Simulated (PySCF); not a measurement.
**NMR parameters of B(AsMe3)H3**

B(AsMe3)H3, C3H12AsB, point group C3.

Geometry (Å), atoms numbered from 1 in this order:
```xyz
17

B     0.0193    0.0118   -2.1467
As   -0.0018   -0.0015   -0.1280
C     0.7254    1.5828    0.7096
C    -1.7497   -0.1616    0.6853
C     0.9971   -1.4338    0.7036
H     0.6905    1.5102    1.8057
H     0.1451    2.4545    0.3767
H     1.7657    1.7116    0.3794
H    -2.3728    0.6815    0.3556
H    -2.2160   -1.0946    0.3394
H    -1.6821   -0.1654    1.7824
H     0.5955   -2.3952    0.3546
H     2.0473   -1.3608    0.3889
H     0.9336   -1.3808    1.7996
H     1.2078    0.0696   -2.4326
H    -0.6174    1.0123   -2.4482
H    -0.5161   -1.0411   -2.4650
```

GIAO calculations in PySCF 2.14 on the PBE0-D3(BJ)/def2-SVP structure: isolated species, non-relativistic, equivalent atoms averaged; basis pcSseg-1.

(1) Give the isotropic shieldings (ppm) with KT2, PBE0.

(2) And the chemical shifts, against references computed in the same way?

(3) Which part of the shielding of As2 depends on the functional?

(4) What couplings does B3LYP/pcJ-1 (pcSseg-1 on As) (spin–dipole term only in couplings to heteroatoms) give?

## Answers

(1) 
```tsv
atoms	environment	KT2	PBE0
As2	arsenic bonded to 3 C, B	1289	1296
C3/C4/C5	carbon bonded to As, 3 H	169.8	172.0
B1	boron bonded to As, 3 H	143.1	144.1
H15/H16/H17	hydrogen on a boron bonded to As	30.13	30.30
H6/H7/H8/H9/H10/H11/H12/H13/H14	hydrogen on a carbon bonded to As	30.16	30.26
HOMO–LUMO gap (eV)	–	6.61	8.59
```

(2) 
```tsv
atoms	nucleus, reference	KT2	PBE0
As2	⁷⁵As, AsH3	631	615
C3/C4/C5	¹³C, TMS	13.4	12.4
B1	¹¹B, BF3·OEt2	-43.2	-43.4
H15/H16/H17	¹H, TMS	1.05	0.97
H6/H7/H8/H9/H10/H11/H12/H13/H14	¹H, TMS	1.02	1.00
```

(3) Diamagnetic: KT2 2885, PBE0 2881 ppm; paramagnetic: KT2 -1596, PBE0 -1585 ppm.

(4) ¹J(C3,H6) = 141.6, ¹J(B1,H15) = 117.0, ²J(H6,H7) = -13.0, ²J(H15,H16) = -11.8, ³J(C3,H15) = 4.4, ³J(C3,H9) = 3.0 Hz (averaged over equivalent pairs; isotopes ¹³C, ¹H, ¹¹B).

Relativistic effects, spin–orbit coupling among them, are left out; they matter for As and for the light atoms bonded to it.

Timing: 3 timed runs behind this (inputs of 17 atoms) took 29 to 84 s of wall time each, on one thread of Arm Neoverse V1. For example: KT2/pcSseg-1 NMR shielding, 29 s; PBE0/pcSseg-1 NMR shielding, 29 s. Each time covers all that its run computed. The hosts were shared with other jobs.
